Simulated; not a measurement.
Trial structure: C3H9OSi (intended: SMILES C[Si](C)(C)[O]), positions of C3 and O5 exchanged.

```xyz
14

C     -0.4733     1.5763    -0.5102
Si     0.1304     0.1557     0.7022
C      0.3822     0.5987     2.1425
C     -1.2571    -1.1661     0.3975
O      1.6585    -0.5120    -0.2936
H     -0.5559     1.2152    -1.5273
H     -1.4331     1.9227    -0.1472
H      0.2493     2.3787    -0.4495
H      2.2030    -1.1804     0.3637
H      1.3539    -1.0457    -1.1873
H      2.3035     0.3164    -0.5647
H     -1.6786    -1.0965    -0.5999
H     -2.0386    -1.0036     1.1304
H     -0.8441    -2.1594     0.5432
```
Charge 0, spin multiplicity 2.

Level of theory: B3LYP (VWN5)/def2-TZVP, unrestricted.

After 50 energy evaluations the energy has fallen by 786.9 kJ/mol and it ends as a complex of C3H7Si + H2O (closest contact C3···H11 2.4 Å). Against the start: No longer counted as bonds: Si2–O5 (1.94 → 3.42 Å), O5–H9 (1.08 → 3.82 Å). Newly counted as bonds: C3–H9 (3.11 → 1.07 Å). The end point (C1): minimum of the loosely bound pieces.

Final geometry:
```xyz
14

C     -0.7323     1.7892    -0.3127
Si    -0.2677     0.2420     0.6259
C      1.1457     0.1042     1.5138
C     -1.4254    -1.1986     0.3484
O      2.1867    -0.7387    -1.5422
H     -0.6990     1.5999    -1.3885
H     -1.7476     2.1056    -0.0604
H     -0.0441     2.6018    -0.0821
H      1.9863     0.1057     2.1789
H      2.5411    -1.6340    -1.5301
H      2.0528    -0.5032    -0.6078
H     -1.4292    -1.4812    -0.7073
H     -2.4487    -0.9318     0.6243
H     -1.1183    -2.0608     0.9396
```

Another start of this set ends 269.7 kJ/mol lower at this level (the intended structure, SMILES C[Si](C)(C)[O]; Cs). At the end point <S²> = 0.76. Which piece holds the spin is not read from the run. Distances between the pieces and their soft modes are only loosely converged. Bonds are judged by distance (1.2 times the sum of covalent radii, 1.32 for bridging hydrogen, 1.5 where pieces are held stiffly; atoms across a flat four-ring of two O, N, S or halogen bridges, and doubly bridged s-block atoms, are not joined).
